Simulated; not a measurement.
**One step, two centres**

1,2-elimination, with the central atom changed down its group and all else kept; in the first member these bonds form or tighten: F–H; these break or loosen: F–Ga, H–S.

Gas-phase electronic energies, without zero-point energy, by CCSD(T) at an estimated basis limit (MP2 extrapolated from triple and quadruple zeta, plus CCSD(T) − MP2 in triple zeta); the program, def2-TZVPP and QZVPP, frozen cores, core potentials past krypton, on PBE0-D4/def2-TZVP structures. Extrapolation: Hartree–Fock as exp(−7.88 √X), correlation as X^−2.97. All energies, in kcal/mol, count from the reactant; the end structure is reached by relaxing down from the saddle. Brackets give SMILES, or, where every atom is bracketed, only which atoms are joined. Steps whose reference was doubtful or whose search ended elsewhere are left out.

| reactants | products | saddle | end structure | saddle by PBE-D4/TZ |
| --- | --- | --- | --- | --- |
| CH₄FGaS ([CH3][Ga]([F])[SH]) | CH₃GaS ([CH3][Ga][S]) + HF | 31.73 | 28.18 | 25.12 |
| CH₄FInS ([CH3][In]([F])[SH]) | CH₃InS ([CH3][In][S]) + HF | ? | 18.72 | 16.94 |

What is the height of the saddle for CH₄FInS ([CH3][In]([F])[SH])? (To be estimated.)

By the calculation: 23.45 kcal/mol relative to the reactant, the lower of the two.

How do the PBE-D4 saddles lie against the coupled-cluster estimate?

Both lower, by 6.51 to 6.60 kcal/mol.

No T1 diagnostic of these runs exceeds 0.016. The filled d shells of Ga, In are correlated in sets not built for that, so values that involve them are less sure.

For scale, one of the runs: CCSD(T)/def2-TZVPP, 210 basis functions, launched by `dft run in.yaml --threads 4 --pin off --events-out ev --progress --plain --max-ram 9574MiB`. Hardware: 4 CPU threads of an Arm Neoverse V2, shared host. Wall time 86 s; peak host memory 3.2 GiB.
